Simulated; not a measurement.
The first iterations of a band of CH3ClOSi (7 atoms, charge 0, multiplicity 1).

The calculation used an electronic-structure code, UKS PBE0-D4/def2-SVP.

```
movable images  : 7
climbing image  : yes
spring          : 5.0 eV/Å²
optimiser       : quadratic models (default)
start path      : through a guess of the saddle point
force threshold : 0.05 eV/Å
iteration limit : 60
end points      : relaxed
```

Image 0:

```xyz
7
Properties=species:S:1:pos:R:3
C -0.099 0.847 -0.168
Si 0.254 -0.905 0.314
O 1.303 -1.405 1.303
Cl -1.003 -2.168 -0.696
H -0.922 0.920 -0.891
H -0.346 1.423 0.737
H 0.814 1.288 -0.599
```

Image 8:

```xyz
7
Properties=species:S:1:pos:R:3
C -0.259 0.888 -0.817
Si -0.082 -0.527 0.089
O 0.717 -0.759 1.506
Cl -0.865 -2.332 -0.417
H -0.832 0.876 -1.746
H 1.137 0.016 1.895
H 0.184 1.838 -0.509
```

| iteration | highest image above the first end (eV) | largest band force component (eV/Å) |
| --- | --- | --- |
| 1 | 4.436 | 5.946 |
| 2 | 3.266 | 3.554 |
| 3 | 2.977 | 14.182 |
| 4 | 2.837 | 2.008 |

Problem. Does the band converge within its limit, and where does its top end?

Solution. It converged. It ended after 14 iterations with the highest image 2.605 eV above the first end. A structure lower than the first end lies on the path between it and the top, so the climb from that side starts below the end, which may itself be a saddle point or a shallow side well. Neighbouring images differ by up to 1.7 eV, so the band resolves the path poorly. A vibrational analysis at the climbing image gives one clearly imaginary mode, 1736i cm⁻¹: a first-order saddle point. The orbitals stay closed-shell, which can raise the energy where a bond breaks towards radicals; this wasn't checked here.

Run time: 4 min on 2 threads of Arm Neoverse V1 (shared host), peak memory 0.24 GiB.
